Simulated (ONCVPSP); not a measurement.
# Building the ONCV potential for Th (Z = 90) (PBE, scalar-relativistic).

ONCVPSP 4.0.1 input, shortened (lines: element, Z, core and valence counts, functional; n l f; lmax; l rc ep ncon nbas qcut; lloc lpopt rc5 dvloc0; l nproj debl; icmod fcfact rcfact), PBE, scalar-relativistic:

```
  Th 90.00   15    2        4      upf
    1    0    2.00
    2    0    2.00
    2    1    6.00
    3    0    2.00
    3    1    6.00
    3    2   10.00
    4    0    2.00
    4    1    6.00
    4    2   10.00
    4    3   14.00
    5    0    2.00
    5    1    6.00
    5    2   10.00
    6    0    2.00
    6    1    6.00
    6    2    2.00
    7    0    2.00
    3
    0    2.95    0.00    4    8    2.40
    1    3.35    0.42    3    6    2.10
    2    3.85    0.00    4    9    4.20
    3    2.95    0.08    3    7    4.20
    4    5    2.25    4.00
    0    2    2.80
    1    1    2.40
    2    2    2.10
    3    2    1.00
    0    0.00    0.00
```

All-electron outer shells of the reference configuration (PBE, scalar-relativistic, ld1.x):

| shell | level (eV) | outermost node (bohr) | outermost maximum (bohr) |
| --- | --- | --- | --- |
| 7s | -4.41 | 1.82 | 3.53 |
| 6d | -3.08 | 1.13 | 2.43 |

(1) Does the generator finish with these settings?

Results:

(1) No. ONCVPSP 4.0.1 stopped with "optimize: ERROR ps0norm > uunorm, code will stop": the continuity conditions at rc already need more norm inside rc than the all-electron wave has, so norm conservation cannot be met. It happened in the s channel.

The ONCVPSP run behind this lasted 0.43 s of wall time on one thread (processor not recorded).
